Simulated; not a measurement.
One change: `[CH3][GeH]([Cl])[SeH]` becomes `C[O][GeH]([CH3])[SeH]`.

PBE0-D4/def2-TZVP geometries, multiplicity 1. Each molecule was computed in one conformer, which needn't be the lowest.

Scalar relativity is left out up to krypton. Spin–orbit coupling is left out; it splits and shifts lone-pair levels of the heavy atoms by tenths of an eV.

| property | `[CH3][GeH]([Cl])[SeH]` |
| --- | --- |
| LUMO energy (PBE/def2-TZVPP) / eV | -1.46 |
| HOMO–LUMO gap (PBE/def2-TZVPP) / eV | 4.61 |
| size of the dipole moment (PBE/def2-TZVPP) / D | 2.30 |
| size of the dipole moment (ωB97M-V/def2-TZVPP) / D | 2.36 |
| HOMO–LUMO gap (ωB97M-V/def2-TZVPP) / eV | 10.76 |
| LUMO energy (ωB97M-V/def2-TZVPP) / eV | 1.37 |

Problem. What does the change do to each property? (An estimate is asked.)

Solution. The program gave:
```tsv
property	`C[O][GeH]([CH3])[SeH]`	shift
LUMO energy (PBE/def2-TZVPP) / eV	-0.82	0.64
HOMO–LUMO gap (PBE/def2-TZVPP) / eV	5.05	0.44
size of the dipole moment (PBE/def2-TZVPP) / D	2.04	-0.26
size of the dipole moment (ωB97M-V/def2-TZVPP) / D	2.10	-0.26
HOMO–LUMO gap (ωB97M-V/def2-TZVPP) / eV	11.16	0.40
LUMO energy (ωB97M-V/def2-TZVPP) / eV	1.92	0.55
```

With PBE0 the HOMO rises by 0.18 eV and the LUMO rises by 0.62 eV, so the gap widens by about 0.44 eV. PBE moves the HOMO by 0.20 eV and ωB97M-V by 0.16 eV. Dipoles are sizes alone; their direction can turn.

Positive LUMOs are unbound, so they and the gaps depend on the basis.

Wall times of runs on species here (9 to 13 atoms): PBE0-D4/def2-TZVPP single point (2 runs), 4.2 to 15 s each on 2 to 4 threads, plus one NVIDIA H100 GPU for one of the runs; PBE0-D4/def2-TZVP vibrational analysis, 2.9 min on 4 threads. They ran on AMD EPYC 7R13 or Arm Neoverse V1. The hosts and some GPUs were shared, and the program was a development build.
